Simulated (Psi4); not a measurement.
# MP2, SCS-MP2 and SOS-MP2 from spin components

System: C7H7O, charge -1, singlet, at a GFN2-xTB geometry (a state made from the parent by changing its charge) (a gas-phase anion, which may not be bound at this level). Level: MP2/STO-3G in Psi4. Sums are taken with unrounded values, so a last digit can differ.

Psi4 was given this input:
```
memory 2 GB

molecule mol {
-1 1
  C    -2.804405   -0.319831   -0.104871
  C    -1.310307   -0.144215   -0.039032
  C    -0.458425   -1.245443    0.021675
  C     0.905664   -1.104561    0.066585
  C     1.549066    0.174619    0.052742
  O     2.801993    0.314018    0.093732
  C     0.642139    1.279914   -0.010335
  C    -0.720418    1.116519   -0.054534
  H    -3.145997   -1.064904    0.617809
  H    -3.123622   -0.655987   -1.097631
  H    -3.313649    0.620976    0.107676
  H    -0.894682   -2.243621    0.035707
  H     1.538188   -1.985400    0.116111
  H     1.066248    2.279063   -0.021667
  H    -1.362308    1.995718   -0.101247
}

set basis sto-3g
set reference rhf

energy('mp2')
print_variables()
```

It gave an SCF energy of -339.570365 Eh, a same-spin correlation energy of -0.089102 Eh and an opposite-spin one of -0.354404 Eh.

Work out the MP2, SCS-MP2 (6/5 and 1/3) and SOS-MP2 (1.3 and 0) correlation and total energies.

MP2: -0.354404 + (-0.089102) = -0.443506 Eh, total -340.013871 Eh, as the program printed. SCS-MP2: 1.2 × (-0.354404) + (-0.089102)/3 = -0.454985 Eh, total -340.025350 Eh. SOS-MP2: 1.3 × (-0.354404) = -0.460725 Eh, total -340.031090 Eh. Opposite spins carry 80 % of the MP2 correlation; same-spin pairs are already kept apart by exchange.
